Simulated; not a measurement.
Species: Ra2+. Configuration: [Xe] 4f14 5d9.75 6s2 6p6 7p0.25 (fractional occupations, a model configuration). Calculated with a radial shooting solver on a logarithmic mesh with Libxc functionals: scalar-relativistic Kohn-Sham, PBE, spin-polarised, spherical densities, point nucleus; open shells are filled with parallel spins first (spin-orbit coupling, left out, can overturn this in heavy ions).

Local quantities along the radius. ELF = 1/(1 + alpha^2) is the electron localisation function; alpha = (tau - tau_W)/tau_unif compares the Pauli kinetic energy density with that of the uniform gas (summed over spins); s = |grad rho|/(2 (3 pi^2)^(1/3) rho^(4/3)) is the reduced gradient; r v_xc is r times the local exchange-correlation potential of spin up (hartree bohr). tau is taken from the large components.

r (bohr)	ELF	alpha	s	r v_xc
0.000669	1.000	0.01883	1.168	-0.1388
0.0009286	1.000	0.02081	0.9709	-0.1552
0.001279	0.999	0.02374	0.8321	-0.1786
0.001775	0.999	0.02846	0.7331	-0.2115
0.002445	0.999	0.03603	0.6714	-0.2527
0.003394	0.998	0.04967	0.6390	-0.3037
0.004711	0.994	0.07608	0.6358	-0.3611
0.006488	0.983	0.1311	0.6602	-0.4182
0.009007	0.934	0.2668	0.7077	-0.4698
0.0124	0.736	0.5990	0.7413	-0.5058
0.01722	0.403	1.218	0.6442	-0.5299
0.02371	0.364	1.323	0.3850	-0.5868
0.03292	0.624	0.7759	0.2826	-0.7450
0.04533	0.741	0.5909	0.3836	-0.8732
0.06293	0.511	0.9790	0.4748	-0.8999
0.08666	0.370	1.305	0.2714	-0.9448
0.1203	0.672	0.6992	0.2510	-1.190
0.1657	0.578	0.8544	0.4576	-1.212
0.23	0.319	1.461	0.2368	-1.160
0.3192	0.698	0.6585	0.2403	-1.482
0.4396	0.559	0.8879	0.5205	-1.395
0.6103	0.349	1.365	0.3957	-1.212
0.8405	0.658	0.7211	0.4360	-1.329
1.167	0.405	1.212	0.6493	-1.147
1.607	0.503	0.9948	0.5483	-1.090
2.23	0.761	0.5604	0.9073	-1.014
3.072	0.358	1.338	1.968	-0.6932
4.264	0.017	7.508	2.943	-0.5154
5.872	0.073	3.551	3.114	-0.3724
8.152	0.020	6.979	8.698	-0.3468
11.23	0.000	51.41	38.20	-0.1451

On this mesh the ELF has minima near r = 0.020, 0.074, 0.23, 0.61, 1.4, 4.3 bohr, which separate the shells, and maxima near 0.045 (0.74), 0.14 (0.70), 0.37 (0.70), 0.84 (0.66), 2.2 (0.76).

The run behind this needed 0.49 s (wall time) on one thread (processor not recorded).
